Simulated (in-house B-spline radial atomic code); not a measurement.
# Ionising Po³⁺ with different functionals

Computed with an all-electron radial atomic-structure program (B-spline basis): four-component Dirac-Coulomb Hamiltonian, Fermi nucleus of rms radius 5.5628 fm, spin-restricted, spherical fractional occupations for the functionals. The ionisation energy is the difference of two self-consistent energies, [Xe] 4f14 5d10 6s2 6p1 → [Xe] 4f14 5d10 6s2, without Breit or QED terms; ε is the level of the shell that loses the electron (mean over j). The electron is taken from both j subshells in proportion to 2j + 1, so the result is a j average, not the step between ground levels.

Hybrids are left out here: with spherical fractional occupations of an open shell their exact exchange keeps a self-interaction that integer-occupation calculations don't have.

```tsv
method	rung	ΔSCF (eV)	-ε(6p) (eV)
LDA VWN5	LDA	35.30	30.63
relativistic LDA	LDA	35.26	30.60
LDA PW92	LDA	35.30	30.63
LDA exchange-only	LDA	34.00	29.34
PBE	GGA	34.89	30.23
PBEsol	GGA	34.91	30.28
BLYP	GGA	34.98	30.26
RPBE	GGA	34.73	30.08
PW91	GGA	34.99	30.33
BP86	GGA	35.03	30.41
AM05	GGA	34.88	30.24
OLYP	GGA	34.63	29.96
```

(1) How do they compare with the NIST value?

Results:

(1) NIST lists 36 eV ± 1.7 (tabulated theory, ground level to ground level). Errors run from -2.00 to -0.70 eV; all lie within about twice that uncertainty, so the table can't rank the methods.

Cost: 12 timed runs behind this took 2.2 to 2.5 s of wall time each (median 2.2 s), on one thread (processor not recorded).
